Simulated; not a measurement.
`CB/C=C/[SiH3]` → `C=CB(C)[SiH3]`  (isomerisation)

Isolated molecules relaxed with PBE0-D4/def2-TZVP; ΔE leaves out vibrations. CBS: MP2 limit from def2 TZ/QZ plus the TZ coupled-cluster correction, frozen cores. Each species was taken in one conformer, which may not be the lowest.

`CB/C=C/[SiH3]`:

```xyz
14

C     1.515    1.221   -1.450
B     0.615   -0.041   -1.601
C    -0.182   -0.692   -0.438
C    -0.430   -0.072    0.728
Si   -1.475   -0.785    2.098
H     2.545    0.932   -1.699
H     1.251    1.974   -2.201
H     1.529    1.692   -0.466
H     0.534   -0.547   -2.689
H    -0.622   -1.680   -0.583
H    -0.004    0.922    0.876
H    -1.930   -2.146    1.712
H    -2.658    0.082    2.353
H    -0.688   -0.859    3.359
```

`C=CB(C)[SiH3]`:

Cartesian coordinates in Å:
```
C -2.100 0.453 0.929
C -1.392 -0.036 -0.094
B 0.153 0.042 -0.141
C 0.957 1.166 0.587
Si 1.176 -1.387 -1.155
H -1.626 1.005 1.735
H -3.173 0.302 1.021
H -1.937 -0.602 -0.848
H 0.389 1.762 1.306
H 1.291 1.857 -0.203
H 1.878 0.811 1.056
H 1.538 -2.478 -0.200
H 0.390 -2.013 -2.258
H 2.455 -0.882 -1.735
```

```json
{"species": "`CB/C=C/[SiH3]`", "CCSD(T)/CBS(def2) energy (Eh)": "-433.41942"}
{"species": "`C=CB(C)[SiH3]`", "CCSD(T)/CBS(def2) energy (Eh)": "-433.41329"}
```

Q: Work out ΔE.

A: ΔE = (-433.41329) − (-433.41942) = 0.00613 Eh = +3.8 kcal/mol.

Largest T1 diagnostic among the species: 0.012.

From PBE to PBE0 (25 % exact exchange), in def2-TZVPP and without D4, ΔE moves by +0.7 kcal/mol. In def2-TZVPP, CCSD(T) changes the Hartree–Fock value by −2.5 kcal/mol (the triples alone add −0.3 kcal/mol) and MP2 changes it by −1.3 kcal/mol.

Wall times of runs on species here (14 atoms): PBE0-D4/def2-TZVPP single point (2 runs), 3.4 to 6 s each; PBE0-D4/def2-TZVP relaxation (2 runs), 59 to 63 s each; CCSD(T)/def2-TZVPP single point (2 runs), 3.4 to 4.6 min each. They ran on 4 threads of Arm Neoverse V1. The hosts were shared, and the program was a development build.
